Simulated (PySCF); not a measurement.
Isomers of C5H12SSi, mass 132.043 u with the commonest isotopes. The calculation used CAM-B3LYP/def2-SVPD in PySCF (dipole) on a GFN2-xTB geometry, gas phase. One conformer each, none proved a minimum here; rigid rotors.

Question: Order these by rotational constant C, largest first.
A. `[CH3:1][S:2]/[CH:3]=[C:4](/[CH3:5])[CH2:6][SiH3:7]` with C1–S2–C3–C4 -171°, C3–C4–C6–Si7 -92°
B. `[CH3:1][CH:2]([CH3:3])[C@H:4]1[CH2:5][S:6][SiH2:7]1` with C1–C2–C4–C5 -174°, C2–C4–C5–S6 136°, C4–C5–S6–Si7 -10°, C5–S6–Si7–C4 8°, C2–C4–Si7–S6 -131°
C. `[CH3:1][CH:2]([CH3:3])[S:4][C@H:5]1[CH2:6][SiH2:7]1` with C1–C2–S4–C5 68°, C2–S4–C5–C6 -159°
D. `[CH3:1][S:2][CH2:3][CH2:4]/[CH:5]=[CH:6]/[SiH3:7]` with C1–S2–C3–C4 72°, S2–C3–C4–C5 175°, C3–C4–C5–C6 -123°
E. `[CH3:1][SiH2:2][S:3][C:4]1([CH3:5])[CH2:6][CH2:7]1` with C1–Si2–S3–C4 178°, Si2–S3–C4–C5 77°
F. `[CH3:1][SiH2:2][CH2:3][CH:4]1[CH2:5][S:6][CH2:7]1` with C1–Si2–C3–C4 -179°, Si2–C3–C4–C5 -67°, C3–C4–C5–S6 -136°, C4–C5–S6–C7 12°, C5–S6–C7–C4 -12°, C3–C4–C7–S6 136°

Answer: C (1017 MHz), E (949.8 MHz), B (902.5 MHz), A (773.1 MHz), F (660.5 MHz), D (462.5 MHz).

Question: Order these by rotational constant B, smallest first.
A. `[CH3:1][SiH2:2][CH2:3][CH:4]1[CH2:5][S:6][CH2:7]1` with C1–Si2–C3–C4 -179°, Si2–C3–C4–C5 -67°, C3–C4–C5–S6 -136°, C4–C5–S6–C7 12°, C5–S6–C7–C4 -12°, C3–C4–C7–S6 136°
B. `[CH3:1][S:2]/[CH:3]=[C:4](/[CH3:5])[CH2:6][SiH3:7]` with C1–S2–C3–C4 -171°, C3–C4–C6–Si7 -92°
C. `[CH3:1][S:2][CH2:3][CH2:4]/[CH:5]=[CH:6]/[SiH3:7]` with C1–S2–C3–C4 72°, S2–C3–C4–C5 175°, C3–C4–C5–C6 -123°
D. `[CH3:1][CH:2]([CH3:3])[C@H:4]1[CH2:5][S:6][SiH2:7]1` with C1–C2–C4–C5 -174°, C2–C4–C5–S6 136°, C4–C5–S6–Si7 -10°, C5–S6–Si7–C4 8°, C2–C4–Si7–S6 -131°

Answer: C (472.3 MHz), A (700.0 MHz), B (982.8 MHz), D (1162 MHz).

Question: Order these by rotational constant A, smallest first.
A. `[CH3:1][SiH2:2][CH2:3][CH:4]1[CH2:5][S:6][CH2:7]1` with C1–Si2–C3–C4 -179°, Si2–C3–C4–C5 -67°, C3–C4–C5–S6 -136°, C4–C5–S6–C7 12°, C5–S6–C7–C4 -12°, C3–C4–C7–S6 136°
B. `[CH3:1][CH:2]([CH3:3])[C@H:4]1[CH2:5][S:6][SiH2:7]1` with C1–C2–C4–C5 -174°, C2–C4–C5–S6 136°, C4–C5–S6–Si7 -10°, C5–S6–Si7–C4 8°, C2–C4–Si7–S6 -131°
C. `[CH3:1][SiH2:2][S:3][C:4]1([CH3:5])[CH2:6][CH2:7]1` with C1–Si2–S3–C4 178°, Si2–S3–C4–C5 77°
D. `[CH3:1][S:2][CH2:3][CH2:4]/[CH:5]=[CH:6]/[SiH3:7]` with C1–S2–C3–C4 72°, S2–C3–C4–C5 175°, C3–C4–C5–C6 -123°
E. `[CH3:1][CH:2]([CH3:3])[S:4][C@H:5]1[CH2:6][SiH2:7]1` with C1–C2–S4–C5 68°, C2–S4–C5–C6 -159°
F. `[CH3:1][S:2]/[CH:3]=[C:4](/[CH3:5])[CH2:6][SiH3:7]` with C1–S2–C3–C4 -171°, C3–C4–C6–Si7 -92°

Answer: F (2593 MHz), E (2779 MHz), B (3243 MHz), C (3668 MHz), A (5768 MHz), D (7357 MHz).

```
              SMILES  point group  Ia (u·Å²)  Ib (u·Å²)  Ic (u·Å²)      κ  μa (D)  μb (D)  μc (D)
      C[SiH2]CC1CSC1           C1      87.62     721.94     765.16  -0.98    2.25    0.96    0.05
CC(C)[C@H]1CS[SiH2]1           C1     155.84     435.02     559.98  -0.78    2.36    0.42    0.20
CC(C)S[C@H]1C[SiH2]1           C1     181.83     431.77     497.17  -0.83    0.01    1.60    0.88
   CS/C=C(/C)C[SiH3]           C1     194.93     514.24     653.69  -0.77    0.78    1.32    0.22
     CSCC/C=C/[SiH3]           C1      68.69    1070.08    1092.72  -1.00    0.05    1.45    0.44
    C[SiH2]SC1(C)CC1           C1     137.80     519.92     532.10  -0.98    0.06    0.74    0.92
 [SiH3][C@@H]1CCCSC1           C1     156.08     442.63     560.81  -0.79    0.66    1.48    0.47
```

Cost: 7 timed runs behind this (TDDFT CAM-B3LYP/def2-SVPD; inputs of 19 atoms) took 73 s to 2.8 min of wall time each (median 2 min), on one thread of various Arm Neoverse and Intel Xeon processors. The hosts were shared, so the times are rough.
